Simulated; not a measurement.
def2 core potentials replace the inner electrons of Bi.

B3LYP has the VWN-RPA correlation part, as in Gaussian. 

Z-matrix (Å, degrees):
```
C
H 1 1.0986
H 1 1.0995 2 109.07
C 1 1.4897 2 110.58 3 119.86
F 4 1.3365 1 113.37 2 -67.44
F 4 1.3432 5 106.79 1 123.45
F 4 1.3517 5 106.33 6 113.67
Bi 1 2.3166 2 105.52 3 -115.82
O 8 2.0819 1 95.98 2 -87.81
H 9 0.9667 8 111.08 1 4.40
O 8 2.0925 9 96.34 10 -88.79
H 11 0.9673 8 108.45 9 9.71
```
Charge 0, multiplicity 1.

Estimate the total energy, adiabatic ionisation energy (no zero-point term), dipole moment, HOMO and HOMO–LUMO gap that B3LYP-D3(BJ)/def2-TZVP // PBE0-D3(BJ)/def2-SVP returns for this input.


| Item | Result |
|---|---|
| total energy | -743.6007 Ha |
| adiabatic ionisation energy (no zero-point term) | 9.14 eV |
| dipole moment | 2.16 D |
| HOMO | -7.62 eV |
| HOMO–LUMO gap | 6.13 eV |
